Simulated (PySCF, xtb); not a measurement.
In(Me)(SH)2 (CH₅InS₂), SMILES [CH3][In]([SH])[SH].

xtb with GFN2-xTB at its own geometry gives an orbital gap of 2.58 eV and a dipole moment of 3.70 D.

The structure is a stationary point at B3LYP-D3(BJ)/def2-SVP. The structure was generated by enumeration; whether it is a known compound was not checked. The def2 effective core potentials stand for the cores of In; spin–orbit coupling is left out. Other conformers were not sampled.

Question: What does PBE0/def2-TZVP (PySCF) give? (The exact figures need the calculation; the answer reports its results.)

Answer: gap 6.00 eV (levels -7.20 and -1.20 eV), dipole 2.57 D.
